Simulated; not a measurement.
All-electron atom: Th84+ in [He] 2s2 2p2.

All-electron calculation, scalar-relativistic Kohn-Sham, r2SCAN, spin-polarised, spherical densities, finite nucleus; open shells are filled with parallel spins first (spin-orbit coupling, left out, can overturn this in heavy ions); meta-GGA in the generalised Kohn-Sham scheme; Fermi nuclear charge, rms radius 5.7848 fm. Program: a radial shooting solver on a logarithmic mesh with Libxc functionals.

Energy parts (eV):
| part | energy |
|---|---|
| total | -365219.60 |
| kinetic | 463576.00 |
| electron-nucleus | -837892.11 |
| Hartree | 12298.69 |
| exchange-correlation | -3202.18 |

Orbitals (lengths in bohr, moments of r in powers of bohr; <r^-3> diverges for s and p1/2):
| orbital | occ. | eigenvalue (eV) | <1/r> | <r^2> | <r> | <r^-3> |
|---|---|---|---|---|---|---|
| 1s up | 1 | -120649.0 | 118.1 | 0.0002771 | 0.01407 | - |
| 1s down | 1 | -120579.0 | 118.2 | 0.0002766 | 0.01406 | - |
| 2s up | 1 | -29846.94 | 28.73 | 0.003925 | 0.05753 | - |
| 2s down | 1 | -29729.71 | 28.65 | 0.003938 | 0.05762 | - |
| 2p up | 2 | -26639.57 | 24.28 | 0.003388 | 0.05274 | 46920 |
| 2p down | 0 | -26503.83 | 24.23 | 0.003405 | 0.05286 | 46740 |

The highest occupied level is 2p up at -26640 eV. Summed over all electrons, <r^2> = 0.01519 bohr^2, which gives a Langevin (diamagnetic) susceptibility term of -0.012 x 10^-6 cm^3/mol.

Cost: the calculation behind this needed 0.05 s on one thread (processor not recorded).
